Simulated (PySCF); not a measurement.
## The 8-electron isoelectronic series, spin-free X2C

Calculated with PySCF 2.14 from differences of total energies of unrestricted determinants, without spin-orbit coupling. Each ion has its own even-tempered basis scaled to its charge (18s13p5d5f4g for the first); frozen: nothing. Ionisation energies in eV, correlation energies of the ion in mhartree.

```csv
ion,configuration,UHF,LDA,PBE,PBE0,r2SCAN,MP2 (all electrons),E_corr MP2,"NIST (with spin-orbit, Breit and QED)"
Np⁸⁵⁺,[He] 2s2 2p4 (3P),27957.9,27945.2,27962.0,27961.4,27966.4,27959.9,-377.3,26770 ± 220 (t)
Pu⁸⁶⁺,[He] 2s2 2p4 (3P),28645.7,28632.9,28649.9,28649.3,28654.4,28647.7,-380.9,27400 ± 240 (t)
Am⁸⁷⁺,[He] 2s2 2p4 (3P),29343.8,29330.7,29348.0,29347.4,29352.6,29345.8,-384.5,28040 ± 250 (t)
Cm⁸⁸⁺,[He] 2s2 2p4 (3P),30052.1,30038.8,30056.4,30055.8,30061.1,30054.1,-388.3,28700 ± 300 (t)
Bk⁸⁹⁺,[He] 2s2 2p4 (3P),30770.9,30757.3,30775.3,30774.6,30780.0,30772.9,-392.3,29300 ± 300 (t)
Es⁹¹⁺,[He] 2s2 2p4 (3P),32240.1,32226.1,32244.6,32243.9,32249.5,32242.1,-400.7,30700 ± 300 (t)
Fm⁹²⁺,[He] 2s2 2p4 (3P),32990.7,32976.5,32995.3,32994.6,33000.3,32992.7,-405.2,31300 ± 400 (t)
Md⁹³⁺,[He] 2s2 2p4 (3P),33752.4,33737.9,33757.1,33756.3,33762.2,33754.4,-409.9,32000 ± 400 (t)
No⁹⁴⁺,[He] 2s2 2p4 (3P),34524.8,34510.2,34529.6,34528.9,34534.8,34526.9,-414.7,32700 ± 400 (t)
```

Question: Interpolate the row of Cf⁹⁰⁺.

Answer: configuration [He] 2s2 2p4 (3P); UHF 31500.1; LDA 31486.4; PBE 31504.6; PBE0 31503.9; r2SCAN 31509.5; MP2 (all electrons) 31502.2; E_corr MP2 -396.4; NIST (with spin-orbit, Breit and QED) 30000 ± 300 (t).

Each ion has its own basis, so a series isn't perfectly smooth.

NIST values marked (s) are semi-empirical, (t) theoretical. Open shells are high-spin determinants of the terms that Hund's rules give; for the heavier ions, far from LS coupling, these are not the ground levels.

Spin-orbit coupling of the open shells is absent from the calculated values and included in NIST's; it grows fast with Z.

At high Z the X2C-1e correlation energies are inflated by the missing two-electron picture change in the 1s pairs.
